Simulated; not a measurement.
Task: These are the eigenvalues of the occupied orbitals of an atom or ion with whole-number occupations (Ry). All-electron calculation, scalar-relativistic Kohn-Sham, PBE, spin-unpolarised, spherical densities, point nucleus. Program: a radial shooting solver on a logarithmic mesh with Libxc functionals.

| orbital | eigenvalue |
|---|---|
| 1s | -9073.746 |
| 2s | -1948.739 |
| 2p | -1664.508 |
| 3s | -703.3955 |
| 3p | -623.6050 |
| 3d | -559.4993 |

Which element is it, and in what charge state? The configuration may be excited.

Result: Z = 93, neptunium, charge +65: Np65+ in [Ar] 3d10. The list shows which subshells hold electrons but not how many an open one holds; the 1s level, -4536.9 hartree, gives Z - s = 95.3 by -(Z - s)^2/2, which with screening and relativity narrows Z to a few neighbours, and the depths of the outer levels then fix element, charge and occupations together.

The run behind this needed 0.08 s of wall time on one thread (processor not recorded).
